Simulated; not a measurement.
Values are calculated unless marked as measured or tabulated.
Bk LXXVII, configuration [Ar] 3d3.

Level of theory: Dirac Kohn-Sham, LB94 model potential, spin-unpolarised, spherical densities, finite nucleus; open shells fill j = l - 1/2 first; Fermi nuclear charge, rms radius 5.82 fm (estimated from 0.836 A^(1/3) + 0.57 fm) (a radial shooting solver on a logarithmic mesh with Libxc functionals).

Energy parts (hartree):
part                   energy
kinetic            33552.1949
electron-nucleus  -61295.7652
Hartree             2643.9382
(The LB94 potential has no energy functional, so no total or exchange-correlation energy is given.)

Orbitals (lengths in bohr, moments of r in powers of bohr; <r^-3> diverges for s and p1/2; r(max) is where P^2 peaks):
orbital  occ.  eigenvalue (hartree)  <r^-3>    r(max)
1s1/2       2             -5090.518       -  0.007354
2s1/2       2             -1156.939       -   0.04456
2p1/2       2             -1129.201       -   0.03122
2p3/2       4             -942.2790   43750   0.04078
3s1/2       2             -444.9920       -    0.1232
3p1/2       2             -433.7324       -    0.1131
3p3/2       4             -385.2121   12500    0.1305
3d3/2       3             -369.6545    2290   0.09851
3d5/2       0             -359.5730    1707    0.1031

The highest occupied level is 3d3/2 at -10058.8 eV. Summed over all electrons, <r^2> = 0.2340 bohr^2, which gives a Langevin (diamagnetic) susceptibility term of -0.185 x 10^-6 cm^3/mol.

The calculation behind this took 0.09 s of wall time on one thread (processor not recorded).
